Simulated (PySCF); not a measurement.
Isomers of C3H10OSi4, one GFN2-xTB conformer each. Single-point energies are computed at PBE0/pcSseg-1 (PySCF, gas phase, no added dispersion term), electronic only.

| SMILES | GFN2-xTB relative energy (kcal/mol) |
| --- | --- |
| C=C(C=O)[SiH]1[SiH2][SiH2][SiH2]1 | 25.1 |
| C#C[Si@@H]1[SiH2][SiH2][Si@H]1OC | 14.0 |
| C#C[Si@H]1[SiH2][Si@@H](OC)[SiH2]1 | 14.3 |
| C#C[Si@@H]1[SiH2][SiH2]C[Si@@H]1O | 0.0 |
| C#C[Si@H]1[SiH2][Si@H](OC)[SiH2]1 | 14.4 |
| C=C[Si@H]1[SiH2][Si@H](C=O)[SiH2]1 | 45.4 |
| O=CC#C[Si@H]([SiH3])[SiH2][SiH3] | 32.4 |
| C#C[Si@@]1(C)[SiH2][SiH2][Si@@H]1O | 15.4 |
| C#C[Si@@H]1[SiH2][SiH2][Si@@H]1OC | 13.9 |

Conformers: `[CH2:1]=[C:2]([CH:3]=[O:4])[SiH:5]1[SiH2:6][SiH2:7][SiH2:8]1` with C1–C2–C3–O4 180°, C1–C2–Si5–Si6 -132°; `[CH:1]#[C:2][Si@@H:3]1[SiH2:4][SiH2:5][Si@H:6]1[O:7][CH3:8]` with Si5–Si6–O7–C8 -71°, C2–Si3–Si4–Si5 -105°, Si3–Si4–Si5–Si6 -5°, Si4–Si5–Si6–O7 -95°, C2–Si3–Si6–Si5 106°; `[CH:1]#[C:2][Si@H:3]1[SiH2:4][Si@@H:5]([O:6][CH3:7])[SiH2:8]1` with Si4–Si5–O6–C7 -69°, C2–Si3–Si4–Si5 109°, Si3–Si4–Si5–O6 -96°, Si4–Si5–Si8–Si3 -6°, C2–Si3–Si8–Si5 -109°; `[CH:1]#[C:2][Si@@H:3]1[SiH2:4][SiH2:5][CH2:6][Si@@H:7]1[OH:8]` with C6–Si7–O8–H -65°, C2–Si3–Si4–Si5 -111°, Si3–Si4–Si5–C6 17°, Si4–Si5–C6–Si7 -38°, Si5–C6–Si7–O8 165°; `[CH:1]#[C:2][Si@H:3]1[SiH2:4][Si@H:5]([O:6][CH3:7])[SiH2:8]1` with Si4–Si5–O6–C7 71°; `[CH2:1]=[CH:2][Si@H:3]1[SiH2:4][Si@H:5]([CH:6]=[O:7])[SiH2:8]1` with C1–C2–Si3–Si4 130°, Si4–Si5–C6–O7 -46°, C2–Si3–Si4–Si5 126°, Si3–Si4–Si5–C6 87°, Si4–Si5–Si8–Si3 11°, C2–Si3–Si8–Si5 -126°; `[O:1]=[CH:2][C:3]#[C:4][Si@H:5]([SiH3:6])[SiH2:7][SiH3:8]` with C4–Si5–Si7–Si8 12°; `[CH:1]#[C:2][Si@@:3]1([CH3:4])[SiH2:5][SiH2:6][Si@@H:7]1[OH:8]` with Si6–Si7–O8–H -173°; `[CH:1]#[C:2][Si@@H:3]1[SiH2:4][SiH2:5][Si@@H:6]1[O:7][CH3:8]` with Si5–Si6–O7–C8 -163°.

What does PBE0/pcSseg-1 give for the same structures?

```
                            SMILES  PBE0/pcSseg-1 E (Eh)  PBE0/pcSseg-1 (kcal/mol)  GFN2-xTB (kcal/mol)  point group
 C#C[Si@@H]1[SiH2][SiH2]C[Si@@H]1O           -1352.74954                       0.0                  0.0           C1
C#C[Si@@]1(C)[SiH2][SiH2][Si@@H]1O           -1352.73440                       9.5                 15.4           C1
 C=C(C=O)[SiH]1[SiH2][SiH2][SiH2]1           -1352.72326                      16.5                 25.1           Cs
C=C[Si@H]1[SiH2][Si@H](C=O)[SiH2]1           -1352.70444                      28.3                 45.4           Cs
  C#C[Si@@H]1[SiH2][SiH2][Si@H]1OC           -1352.70268                      29.4                 14.0           C1
C#C[Si@H]1[SiH2][Si@@H](OC)[SiH2]1           -1352.70221                      29.7                 14.3           C1
 C#C[Si@@H]1[SiH2][SiH2][Si@@H]1OC           -1352.70196                      29.9                 13.9           C1
 C#C[Si@H]1[SiH2][Si@H](OC)[SiH2]1           -1352.70184                      29.9                 14.4           C1
  O=CC#C[Si@H]([SiH3])[SiH2][SiH3]           -1352.66355                      54.0                 32.4           C1
```

Both levels put the same isomer lowest; measured from each level's own lowest isomer, the values differ by up to 21.6 kcal/mol (O=CC#C[Si@H]([SiH3])[SiH2][SiH3]: 32.4 against 54.0). As drawn, the lowest has an O–H bond and an Si–O bond, which the highest lacks; the highest has a C=O bond, which the lowest lacks. Neighbours under 2.5 kcal/mol apart (C=C[Si@H]1[SiH2][Si@H](C=O)[SiH2]1 and C#C[Si@@H]1[SiH2][SiH2][Si@H]1OC; C#C[Si@@H]1[SiH2][SiH2][Si@H]1OC and C#C[Si@H]1[SiH2][Si@@H](OC)[SiH2]1; C#C[Si@H]1[SiH2][Si@@H](OC)[SiH2]1 and C#C[Si@@H]1[SiH2][SiH2][Si@@H]1OC; C#C[Si@@H]1[SiH2][SiH2][Si@@H]1OC and C#C[Si@H]1[SiH2][Si@H](OC)[SiH2]1) can change places with a better method, another conformer or zero-point energy. C#C[Si@@H]1[SiH2][SiH2][Si@H]1OC and C#C[Si@@H]1[SiH2][SiH2][Si@@H]1OC are stereoisomers, 0.5 kcal/mol apart in the conformers taken. C#C[Si@H]1[SiH2][Si@@H](OC)[SiH2]1 and C#C[Si@H]1[SiH2][Si@H](OC)[SiH2]1 are stereoisomers, 0.2 kcal/mol apart in the conformers taken.

Which frontier levels, dipoles and rotational constants go with these structures?

```
                            SMILES  HOMO (eV, PBE0/pcSseg-1)  LUMO (eV)  dipole (D)        A, B, C (MHz)
 C#C[Si@@H]1[SiH2][SiH2]C[Si@@H]1O                     -7.33      -1.31        1.61   1132, 876.1, 585.5
C#C[Si@@]1(C)[SiH2][SiH2][Si@@H]1O                     -6.90      -1.67        1.80   1194, 764.1, 632.9
 C=C(C=O)[SiH]1[SiH2][SiH2][SiH2]1                     -7.29      -2.36        3.46   1514, 791.7, 750.8
C=C[Si@H]1[SiH2][Si@H](C=O)[SiH2]1                     -6.85      -1.73        1.76   1662, 645.5, 593.7
  C#C[Si@@H]1[SiH2][SiH2][Si@H]1OC                     -7.11      -1.72        1.42   1264, 738.9, 565.4
C#C[Si@H]1[SiH2][Si@@H](OC)[SiH2]1                     -7.13      -1.71        1.53   1294, 661.1, 632.8
 C#C[Si@@H]1[SiH2][SiH2][Si@@H]1OC                     -7.02      -1.77        1.20   1104, 919.3, 585.0
 C#C[Si@H]1[SiH2][Si@H](OC)[SiH2]1                     -7.12      -1.74        1.43   1991, 575.1, 498.9
  O=CC#C[Si@H]([SiH3])[SiH2][SiH3]                     -7.99      -2.25        2.99  815.5, 659.4, 408.7
```

Run times: 9 timed runs behind this (PBE0/pcSseg-1 NMR shielding; inputs of 18 atoms) needed 42 s to 2.8 min of wall time each (median 2 min), on one thread of various Intel Xeon processors. The hosts were shared with other jobs.
